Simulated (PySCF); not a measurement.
The PySCF input:
```python
from pyscf import gto, scf, dft

mol = gto.Mole()
mol.atom = '''
    O     1.14315556    0.43499305    0.08763142
    C    -0.10041568    0.44000976   -0.02063808
    H    -0.53312652    1.44435243   -0.08544126
    C    -0.97291977   -0.70021140   -0.06565198
    H    -0.46402709   -1.66109709    0.00459960
    H    -1.73142679   -0.61209168    0.72326112
    H    -1.58356952   -0.65810401   -0.97714292
    H     1.60691810   -0.43179419    0.15141248
'''
mol.basis = 'sto-3g'
mol.charge = 1
mol.verbose = 3
mol.build()

mf = dft.RKS(mol)
mf.xc = 'wb97m_v'
mf.kernel()
```

**Question.** Estimate the total energy that WB97M-V/STO-3G (PySCF) returns for this input.

**Answer.** -4140.4726 eV

**Question.** Estimate the Mulliken (on the basis functions themselves) charges in atom order that WB97M-V/STO-3G returns for this input.

**Answer.** O1 -0.09, C2 0.25, H3 0.21, C4 -0.26, H5 0.15, H6 0.19, H7 0.19, H8 0.37

**Question.** Predict the nuclear repulsion energy from WB97M-V/STO-3G.

**Answer.** 77.5976 Eh

**Question.** What is the computed number of basis functions (WB97M-V/STO-3G)?

**Answer.** 20

**Question.** What HOMO-LUMO gap does WB97M-V/STO-3G give?

**Answer.** 13.66 eV
